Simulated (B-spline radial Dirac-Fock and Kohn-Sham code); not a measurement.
**Photoemission from Rn at 5010 eV, detector at θ = 30°, φ = 0°**

System: the free radon atom, [Xe] 4f14 5d10 6s2 6p6. Level of theory: Dirac-Hartree-Slater photoionisation with a Latter tail; cross sections with all multipoles, angular parameters from the dipole term and its interference with E2; an atomic code on a B-spline grid. Thresholds are tabulated edges, those marked * orbital energies of the model. For linearly polarised light dσ/dΩ = σ/(4π) [1 + β P₂(cos θ) + (δ + γ cos²θ) sin θ cos φ], with θ from the polarisation vector and φ the angle between the beam and the projection of the electron momentum on the plane normal to the polarisation. The dipole factor is 1 + βP₂ and the non-dipole term is the rest of the bracket. Open shells are filled statistically over j.

```
subshell  threshold (eV)  σ (kb)     β      γ       δ  dipole factor  non-dipole term  dσ/dΩ (kb/sr)
      3s          4482.0    14.2  1.82   1.43   0.001          2.136           +0.535           3.01
   3p1/2          4159.0    21.0  1.27   0.54   0.075          1.793           +0.239           3.40
   3p3/2          3538.0    49.4  1.41   0.11   0.022          1.881           +0.052           7.60
   3d3/2          3022.0    62.3  1.14  -0.06   0.061          1.713           +0.007           8.53
   3d5/2          2892.0    84.1  1.19   0.04   0.058          1.741           +0.044           11.9
      4s          1097.0    4.81  1.86   0.23  -0.003          2.165           +0.086          0.862
   4p1/2           929.0    6.09  1.69   0.00  -0.008          2.054           -0.005          0.994
   4p3/2           768.0    12.5  1.72  -0.05   0.008          2.076           -0.014           2.05
   4d3/2           567.0    11.1  1.40   0.37   0.062          1.877           +0.171           1.81
   4d5/2           541.0    15.0  1.33   0.44   0.061          1.833           +0.197           2.42
   4f5/2           238.0    3.31  0.98   0.98   0.216          1.612           +0.476          0.550
   4f7/2           238.0    4.10  0.95   1.00   0.220          1.593           +0.484          0.677
      5s           214.0    1.19  1.87   0.12  -0.004          2.170           +0.042          0.209
   5p1/2           164.0    1.36  1.72  -0.01  -0.009          2.073           -0.007          0.224
   5p3/2           127.0    2.66  1.75  -0.03   0.009          2.096           -0.006          0.442
   5d3/2          55.86*    1.71  1.43   0.44   0.060          1.893           +0.194          0.285
   5d5/2          51.13*    2.27  1.34   0.50   0.059          1.839           +0.218          0.371
      6s          25.25*   0.198  1.87   0.09  -0.004          2.171           +0.034         0.0347
   6p1/2          13.27*   0.172  1.72   0.00  -0.009          2.076           -0.006         0.0284
   6p3/2           9.27*   0.288  1.76  -0.02   0.009          2.100           -0.004         0.0480
```

Values without a named source are computed, but for edge energies of neutral atoms, which are taken from tables.
